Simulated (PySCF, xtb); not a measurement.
2-chlorosilylethanol (C2H7ClOSi), SMILES OCC[SiH2]Cl. One conformer was computed; it need not be the lowest.

Harmonic wavenumbers (cm⁻¹) from GFN2-xTB (xtb) at its own minimum, in rising order: 29, 94, 140, 208, 381, 451, 457, 518, 590, 703, 718, 768, 788, 954, 986, 1086, 1104, 1191, 1281, 1313, 1349, 1471, 1492, 2273, 2294, 2875, 2953, 2987, 2992, 3545.

Task: What does PBE-D3(BJ)/def2-SVP in PySCF 2.14.0 give at its own minimum? (Estimate from the structure and the level; the computed values follow.)

Result: 80, 101, 159, 199, 382, 446, 490, 547, 668, 700, 777, 844, 907, 921, 937, 1062, 1074, 1149, 1236, 1322, 1356, 1376, 1436, 2180, 2191, 2924, 2975, 3018, 3040, 3690. Paired by order, the mean absolute difference is 46 cm⁻¹ and the zero-point energies are 54.3 and 54.6 kcal/mol.
